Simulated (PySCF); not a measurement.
Order these species by their calculated properties.

Species are written as SMILES; each is one conformer at its optimised geometry, gas phase (atoms past krypton carry core potentials, spin–orbit coupling is left out); the electronic structure was computed with PySCF and density fitting.

Dipoles, sizes and rotational constants follow the conformer. The torsions of the flexible species, by atom-mapped SMILES:
- `[CH3:1]/[N:2]=[CH:3]\[c:4]1[cH:5][cH:6][n:7][cH:8][c:9]1[CH3:10]`: N2–C3–C4–C5 -55°
- `[CH:1]#[C:2][C:3]([NH2:4])=[O:5]`: H–N4–C3–C2 0°, H–N4–C3–C2 180°
- `[CH2:1]=[N:2]/[CH:3]=[C:4](/[F:5])[O:6][C:7]([F:8])([F:9])[F:10]`: C1–N2–C3–C4 -179°, C3–C4–O6–C7 103°, C4–O6–C7–F8 -166°
- `[N:1]#[C:2][Si@H:3]([NH2:4])[OH:5]`: H–N4–Si3–C2 -29°, H–N4–Si3–C2 166°, H–O5–Si3–C2 56°
- `[O:1]=[CH:2][C:3]1=[N:4][CH2:5]1`: O1–C2–C3–N4 179°
- `[CH3:1][B:2]([NH2:3])[NH2:4]`: H–N3–B2–C1 -179°, H–N3–B2–C1 1°, H–N4–B2–C1 -1°, H–N4–B2–C1 179°
- `[CH3:1][n:2]1[n:3][c:4]([C:5]([F:6])([F:7])[F:8])[cH:9][c:10]1[Cl:11]`: N3–C4–C5–F6 54°

Task: Rank by HOMO–LUMO gap, lowest first (B3LYP/def2-SVPD at PBE0-D3(BJ)/def2-SVP geometries).
A. `C=N/C=C(/F)OC(F)(F)F`
B. `C/N=C\c1ccncc1C`
C. `N#CSC#N`
D. `NC(=O)C#C`

Result: B (5.23 eV), A (5.44 eV), D (6.33 eV), C (6.56 eV).

Task: Rank by dipole moment, highest first (PBE0-D3(BJ)/def2-SVP).
A. `O=[Se]` [triplet]
B. `O=CC1=NC1`
C. `N#C[Si@H](N)O`
D. `CB(N)N`
E. `[NH2][Mn][NH2]` [sextet]

Result: C (4.05 D), A (2.15 D), D (1.25 D), B (0.53 D), E (0.00 D).

Task: Give the two extremes of that set in atomic units.

Result: `[NH2][Mn][NH2]` [sextet state]: 0.00 au; `N#C[Si@H](N)O`: 1.59 au.

Task: Rank by lowest triplet excitation (Tamm–Dancoff), highest first (TDA B3LYP/def2-SVPD at PBE0-D3(BJ)/def2-SVP geometries).
A. `[H][Zr+]1234([H])([H])<-[cH]5[cH]->1[cH]->2[cH-]->3[cH]->45`
B. `C/N=C\c1ccncc1C`
C. `C#CC(N)=O`
D. `C(SC#N)#N`

Result: D (4.74 eV), C (4.36 eV), A (3.76 eV), B (3.52 eV).

Task: By how much do the two ends of that ranking differ?

Result: By 1.22 eV, between `N#CSC#N` and `C/N=C\c1ccncc1C`.

Task: Rank by electronic spatial extent ⟨r²⟩ about the centre of nuclear charge, highest first (B3LYP/def2-SVPD at PBE0-D3(BJ)/def2-SVP geometries).
A. `C/N=C\c1ccncc1C`
B. `C=N/C=C(/F)OC(F)(F)F`
C. `S(C#N)C#N`
D. `C#CC(N)=O`

Result: A (1501 bohr²), B (1460 bohr²), C (496 bohr²), D (395 bohr²).

Task: Give the two extremes of that set in Å².

Result: `C#CC(N)=O`: 111 Å²; `C/N=C\c1ccncc1C`: 420 Å².

Task: Rank by HOMO energy, highest first (B3LYP/def2-SVPD at PBE0-D3(BJ)/def2-SVP geometries).
A. `C=N/C=C(/F)OC(F)(F)F`
B. `N#CSC#N`
C. `C/N=C\c1ccncc1C`
D. `C#CC(N)=O`
E. `[H][Zr+]1234([H])([H])<-[cH]5[cH]->1[cH]->2[cH-]->3[cH]->45`

Result: C (-6.95 eV), A (-7.32 eV), E (-7.46 eV), D (-7.69 eV), B (-8.76 eV).

Task: Rank by smallest rotational constant, lowest first (PBE0-D3(BJ)/def2-SVP).
A. `Cn1nc(C(F)(F)F)cc1Cl`
B. `C#CC(F)=C(F)F`
C. `[NH2][Mn][NH2]` [sextet]
D. `CB(N)N`

Result: A (0.455 GHz), B (1.440 GHz), C (4.033 GHz), D (4.255 GHz).

Task: By how much do the two ends of that ranking differ?

Result: By 3.800 GHz, between `CB(N)N` and `Cn1nc(C(F)(F)F)cc1Cl`.

Wall time of the runs: PBE0-D3(BJ)/def2-SVP geometry optimisation (7 runs, 2 to 15 atoms), 3.3 s to 3.4 min each; TDDFT B3LYP/def2-SVPD (5 runs, 5 to 20 atoms), 22 s to 11 min each. They ran on one thread of various Arm Neoverse and Intel Xeon processors (where recorded). The times give a sense of scale, and aren't a controlled comparison. Some hosts were shared, so the times are rough.
